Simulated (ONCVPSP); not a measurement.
# Cutoff test, boron (B), ONCV

```json
{
  "Element": "boron (B)",
  "Generator": "ONCVPSP 4.0.1",
  "Type": "optimised norm-conserving Vanderbilt (ONCV)",
  "Functional": "PBEsol",
  "Relativity": "scalar-relativistic",
  "Frozen core": "[He]",
  "Valence charge": "3",
  "Reference configuration": "2s1 2p2",
  "Partial waves": "2s: rc 1.05 bohr, ncon 3, nbas 6, qcut 5.7 1/bohr, 2 projectors, debl 2.3 Ha; 2p: rc 3.85 bohr, ncon 4, nbas 8, qcut 4.5 1/bohr, 2 projectors, debl 0.6 Ha; d scattering state at 0.43 Ha: rc 3.85 bohr, ncon 5, nbas 9, qcut 2.5 1/bohr, 2 projectors, debl 0.7 Ha",
  "Local potential": "polynomial inside 0.85 bohr (lpopt 5, dvloc0 6 Ha)",
  "Core correction": "Teter function, fcfact 4, rcfact 1.1"
}
```

Task: For each optimised wave give the share of its norm inside rc, the residual kinetic energy above qcut (Ha) and the cutoffs (Ha) for errors of 10, 1, 0.1 and 0.01 mHa per electron.

Result:

| wave | norm inside rc | residual KE | 10 mHa | 1 mHa | 0.1 mHa | 0.01 mHa |
| --- | --- | --- | --- | --- | --- | --- |
| 2s | 0.118 | 1.3e-04 | 7.1 | 12.0 | 17.8 | 92.0 |
| s projector 2 | 0.130 | 9.0e-03 | 12.9 | 107.5 | 170.8 | not reached |
| 2p | 0.900 | 8.0e-10 | 3.6 | 5.1 | 6.3 | 7.3 |
| p projector 2 | 0.309 | 3.5e-08 | 4.2 | 5.9 | 7.1 | 8.2 |
| d projector 1 | 0.386 | 4.5e-04 | 1.7 | 2.8 | 7.0 | 18.3 |
| d projector 2 | 0.311 | 9.0e-03 | 3.1 | 5.7 | 18.5 | 24.1 |

The occupied waves need 12 Ha and 18 Ha for 1 and 0.1 mHa. The cutoffs count occupied waves only; projector 2 of the s channel, the hardest unoccupied one, needs 107 Ha at the loose tolerance. Note: ghosts flagged at negative energy: d at -3.3 eV; no localised positive-energy state flagged. A true bound ghost makes a file unfit for plane-wave use. Its largest configuration-test error is +825 meV.

Timing: the ONCVPSP run behind this took 4.2 s (wall time) on one thread (processor not recorded).
